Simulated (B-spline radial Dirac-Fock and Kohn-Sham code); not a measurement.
## Magnetic form factor of the 3d shell of Pu⁷¹⁺

System: the Pu⁷¹⁺ ion, configuration [Ar] 3d5.

These are calculated numbers from a radial atomic solver; the model is relativistic Hartree-Fock (Dirac-Fock) wave functions, averaged over the configuration. ⟨j_K⟩ is the integral of the 3d radial density with the spherical Bessel function j_K(4πsr), s = sin θ/λ.

| s (Å⁻¹) | ⟨j0⟩ | ⟨j2⟩ | ⟨j4⟩ |
| --- | --- | --- | --- |
| 0 | 1.0000 | 0.0000 | 0.0000 |
| 0.05 | 0.9997 | 0.0001 | 0.0000 |
| 0.1 | 0.9986 | 0.0005 | 0.0000 |
| 0.15 | 0.9969 | 0.0012 | 0.0000 |
| 0.2 | 0.9946 | 0.0022 | 0.0000 |
| 0.25 | 0.9915 | 0.0034 | 0.0000 |
| 0.3 | 0.9878 | 0.0049 | 0.0000 |
| 0.35 | 0.9835 | 0.0066 | 0.0000 |
| 0.4 | 0.9785 | 0.0086 | 0.0000 |
| 0.45 | 0.9728 | 0.0108 | 0.0000 |
| 0.5 | 0.9666 | 0.0133 | 0.0001 |
| 0.6 | 0.9522 | 0.0189 | 0.0001 |
| 0.7 | 0.9355 | 0.0254 | 0.0003 |
| 0.8 | 0.9166 | 0.0327 | 0.0005 |
| 0.9 | 0.8957 | 0.0408 | 0.0007 |
| 1 | 0.8728 | 0.0494 | 0.0011 |
| 1.1 | 0.8482 | 0.0586 | 0.0015 |
| 1.2 | 0.8221 | 0.0682 | 0.0021 |
| 1.4 | 0.7659 | 0.0884 | 0.0038 |
| 1.6 | 0.7057 | 0.1091 | 0.0061 |

Radial moments of the shell: ⟨r²⟩ = 0.01846, ⟨r⁴⟩ = 0.0005705, ⟨r⁶⟩ = 2.655e-05 in powers of bohr.
